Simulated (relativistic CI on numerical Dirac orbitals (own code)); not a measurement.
## Sensitivity of the levels of Es34+ to α and to the nuclear radius

These numbers are calculated, not measured: Dirac-Coulomb-Breit CI, orbitals from a KLI potential per configuration, derivatives by finite differences, unscaled Slater integrals, QED left out (own radial code, finite nucleus).

Configurations in the expansion (outside the closed core [Kr] 4d10 4f14): 5s²5p³, 5s5p⁴, 5s²5p²5d, 5p⁵, 5s²5p5d², 5s5p³5d, 5s²5p²5f, 5s5p³5f. Levels of other configurations are missing.

With x = (α/α₀)² − 1 an excitation energy changes as ω = ω₀ + qx; K = 2q/ω₀ is the relative enhancement. Terms are leading LS components, so labels can repeat. The field-shift factor is F = δν/δ⟨r²⟩ for the transition from the lowest level.

Lowest level 5s²5p³ ²P°3/2.

| Level | ω₀ (cm⁻¹) | q (cm⁻¹) | K | F (GHz/fm²) |
| --- | --- | --- | --- | --- |
| 5s²5p³ ⁴S°3/2 | 880686 | 1.378e+06 | 3.13 | -1100 |
| 5s²5p³ ²D°5/2 | 912159 | 1.374e+06 | 3.01 | -1100 |
| 5s²5p³ ²P°1/2 | 953840 | 1.377e+06 | 2.89 | -1100 |
| 5s²5p²5d ²D3/2 | 1029866 | 54330 | 0.106 | 55.8 |
| 5s²5p²5d ²D5/2 | 1234699 | 248600 | 0.403 | -27.5 |
| 5s5p⁴ ⁴P5/2 | 1563977 | 1.535e+06 | 1.96 | -7330 |
| 5s5p⁴ ²S1/2 | 1656753 | 1.556e+06 | 1.88 | -7310 |
| 5s5p⁴ ²P3/2 | 1667693 | 1.539e+06 | 1.85 | -7050 |
| 5s²5p³ ²P°3/2 | 1840452 | 2.756e+06 | 2.99 | -2230 |
| 5s²5p²5d ⁴F5/2 | 1908341 | 1.431e+06 | 1.5 | -1020 |
| 5s²5p²5d ⁴D1/2 | 1912286 | 1.435e+06 | 1.5 | -1040 |
| 5s²5p²5d ⁴F3/2 | 1912972 | 1.438e+06 | 1.5 | -1120 |
| 5s²5p²5d ²G7/2 | 1940607 | 1.43e+06 | 1.47 | -1010 |

At this charge energies of transitions that change n are usually good to better than 1 %, and those within a shell (Δn = 0) to a few per cent.
